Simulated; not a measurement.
Species: Pu II. Configuration: [Rn] 5f6 7s1.

Calculated with a radial shooting solver on a logarithmic mesh with Libxc functionals: Dirac Kohn-Sham, relativistic LDA (MacDonald-Vosko exchange, VWN5 correlation), spin-unpolarised, spherical densities, finite nucleus; open shells fill j = l - 1/2 first; Fermi nuclear charge, rms radius 5.8948 fm.

Energy parts (eV):
total: -804961.70
kinetic: 990898.34
electron-nucleus: -2084149.54
Hartree: 299427.43
exchange-correlation: -11137.93

Orbitals (lengths in bohr, moments of r in powers of bohr):
\begin{tabular}{lrrrr}
orbital & occ. & eigenvalue (eV) & <1/r> & small-component weight \\ \hline
1s1/2 & 2 & -120906.5 & 126.5 & 1.33e-01 \\
2s1/2 & 2 & -22791.85 & 32.15 & 3.14e-02 \\
2p1/2 & 2 & -22027.78 & 32.13 & 3.16e-02 \\
2p3/2 & 4 & -17835.60 & 23.29 & 2.66e-02 \\
3s1/2 & 2 & -5800.648 & 11.69 & 1.08e-02 \\
3p1/2 & 2 & -5446.162 & 11.61 & 1.08e-02 \\
3p3/2 & 4 & -4473.452 & 9.261 & 9.31e-03 \\
3d3/2 & 4 & -3905.876 & 9.173 & 9.22e-03 \\
3d5/2 & 6 & -3709.470 & 8.707 & 8.85e-03 \\
4s1/2 & 2 & -1498.445 & 5.021 & 3.97e-03 \\
4p1/2 & 2 & -1336.235 & 4.916 & 3.88e-03 \\
4p3/2 & 4 & -1079.421 & 4.105 & 3.29e-03 \\
4d3/2 & 4 & -819.1339 & 3.932 & 3.09e-03 \\
4d5/2 & 6 & -771.9088 & 3.768 & 2.95e-03 \\
4f5/2 & 6 & -427.6851 & 3.514 & 2.61e-03 \\
4f7/2 & 8 & -415.0898 & 3.452 & 2.56e-03 \\
5s1/2 & 2 & -338.7878 & 2.249 & 1.31e-03 \\
5p1/2 & 2 & -274.3360 & 2.139 & 1.22e-03 \\
5p3/2 & 4 & -211.5533 & 1.833 & 1.01e-03 \\
5d3/2 & 4 & -116.6243 & 1.612 & 8.09e-04 \\
5d5/2 & 6 & -107.2484 & 1.548 & 7.63e-04 \\
6s1/2 & 2 & -54.4897 & 0.9365 & 3.12e-04 \\
6p1/2 & 2 & -35.9376 & 0.8255 & 2.46e-04 \\
6p3/2 & 4 & -26.1723 & 0.6939 & 1.81e-04 \\
7s1/2 & 1 & -9.1334 & 0.3336 & 4.31e-05 \\
5f5/2 & 6 & -8.5649 & 0.9783 & 3.34e-04 \\
5f7/2 & 0 & -7.5547 & 0.9440 & 3.14e-04 \\
\end{tabular}

The highest occupied level is 5f5/2 at -8.565 eV. Summed over all electrons, <r^2> = 73.92 bohr^2, which gives a Langevin (diamagnetic) susceptibility term of -58.5 x 10^-6 cm^3/mol.

Time and hardware: the calculation behind this took 0.2 s of wall time on one thread (processor not recorded).
